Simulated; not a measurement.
Correlation energies from several functionals, in hartree. Species: Hg [Hg]; Rb [Kr] 5s1; As [Ar] 3d10 4s2 4p3; Fe3+ [Ar] 3d5. Calculated with a radial shooting solver on a logarithmic mesh with Libxc functionals: non-relativistic Kohn-Sham, LDA (Slater exchange, Perdew-Wang correlation), spin-polarised, spherical densities, point nucleus. Every spin shell is full or empty, so the densities are truly spherical. Functionals are evaluated on that one density, not self-consistently.

functional       Hg       Rb       As     Fe3+
PW92        -8.3219  -3.3448  -2.9269  -2.0226
Chachiyo    -8.2302  -3.2971  -2.8819  -1.9836
LYP         -4.3447  -1.7835  -1.5572  -1.0528
P86         -5.5091  -2.0484  -1.7715  -1.1607
PW91        -5.2567  -1.9498  -1.6908  -1.1219
AM05        -7.8405  -3.0920  -2.7017  -1.8576
OP (B88)    -4.2561  -1.7205  -1.4966  -1.0195
TPSS        -4.9000  -1.7994  -1.5596  -1.0294
revTPSS     -4.9429  -1.8268  -1.5848  -1.0462
SCAN        -4.9460  -1.7996  -1.5698  -1.0189
r2SCAN      -4.9618  -1.8146  -1.5811  -1.0263
B95         -6.0736  -2.1626  -1.8586  -1.2257

Time and hardware: 4 timed runs behind this needed 0.15 to 0.33 s of wall time each, on one thread (processor not recorded).
